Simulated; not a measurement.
Values are calculated unless marked as measured or tabulated.
Problem. Spin polarisation of the 5d7 shell in Pt3+. Start: [Xe] 4f14 5d(up 3.5, down 3.5); electrons of 5d are moved from spin down to spin up, other shells keep equal spins. Level of theory: non-relativistic Kohn-Sham, BLYP, spin-polarised, spherical densities, point nucleus (a radial shooting solver on a logarithmic mesh with Libxc functionals). Estimate the energy gained and the exchange splitting at a moment of 3 Bohr magnetons.

Solution. At moment 3 the spin-polarisation energy is -1.533 eV and the 5d exchange splitting 2.028 eV, that is 0.676 eV per Bohr magneton; E = -I m^2/4 would give I = 0.681 eV.

Timing: of two timed runs behind this, the shorter needed 0.39 s of wall time and the longer 0.53 s, on one thread (processor not recorded).
